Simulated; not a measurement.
Results of a calculation; reference values are marked as such.
Species: Cf9+. Configuration: [Hg] 5f7 6p2.

Code: a radial shooting solver on a logarithmic mesh with Libxc functionals. Model: non-relativistic Kohn-Sham, TPSS, spin-polarised, spherical densities, point nucleus; open shells are filled with parallel spins first (spin-orbit coupling, left out, can overturn this in heavy ions); meta-GGA in the generalised Kohn-Sham scheme; relativity is left out, which matters for an element this heavy.

Energy parts (eV):
part                       energy
total                  -810912.02
kinetic                 810767.88
electron-nucleus      -1912127.93
Hartree                 303451.68
exchange-correlation    -13003.65

Orbitals (lengths in bohr, moments of r in powers of bohr):
orbital  occ.  eigenvalue (eV)       <r^4>      <r>
1s up       1        -114739.1   2.538e-07  0.01542
1s down     1        -114739.0   2.538e-07  0.01542
2s up       1        -20265.15  0.00003931  0.06438
2s down     1        -20265.05  0.00003931  0.06438
2p up       3        -19648.77  0.00002429  0.05426
2p down     3        -19648.65  0.00002429  0.05426
3s up       1        -5313.673    0.001239   0.1595
3s down     1        -5312.088    0.001239   0.1595
3p up       3        -5008.725    0.001068   0.1510
3p down     3        -5007.253    0.001068   0.1510
3d up       5        -4440.890   0.0006728   0.1305
3d down     5        -4439.787   0.0006725   0.1305
4s up       1        -1483.718     0.02278   0.3362
4s down     1        -1483.269     0.02275   0.3362
4p up       3        -1339.606     0.02312   0.3346
4p down     3        -1339.052     0.02308   0.3346
4d up       5        -1070.807     0.02323   0.3286
4d down     5        -1070.010     0.02317   0.3285
4f up       7        -696.6319     0.02159   0.3108
4f down     7        -695.2546     0.02149   0.3107
5s up       1        -428.7883      0.3696   0.6806
5s down     1        -423.6791      0.3654   0.6786
5p up       3        -370.5019      0.4338   0.7042
5p down     3        -365.0923      0.4282   0.7019
5d up       5        -267.0712      0.6391   0.7645
5d down     5        -261.0554      0.6296   0.7613
6s up       1        -155.7915       5.947    1.377
6s down     1        -149.1693       6.265    1.392
5f up       7        -142.9070       1.715   0.9436
5f down     0        -136.1207       1.744   0.9430
6p up       2        -135.8552       7.782    1.469
6p down     0        -129.7379       8.352    1.492

The highest occupied level is 6p up at -135.86 eV. The configuration is held as typed, so some empty levels lie below it. Summed over all electrons, <r^2> = 31.40 bohr^2, which gives a Langevin (diamagnetic) susceptibility term of -24.9 x 10^-6 cm^3/mol. The spin density at the nucleus is -2.514 e/bohr^3 (1s -0.143, 2s -0.406, 3s -2.049, 4s 0.714, 5s -5.097, 6s 4.466). The electron density at the nucleus is 6.81e+05 e/bohr^3. Virial ratio -V/T = 2.00018. For comparison, the ionisation energy in NIST's Atomic Spectra Database is 152 eV (theoretical). In exact Kohn-Sham theory the highest level is minus the ionisation energy, but local and semilocal functionals leave it too shallow, through self-interaction and a potential that decays too fast; potentials with the right tail come closer.

The calculation behind this needed 0.2 s of wall time on one thread (processor not recorded).
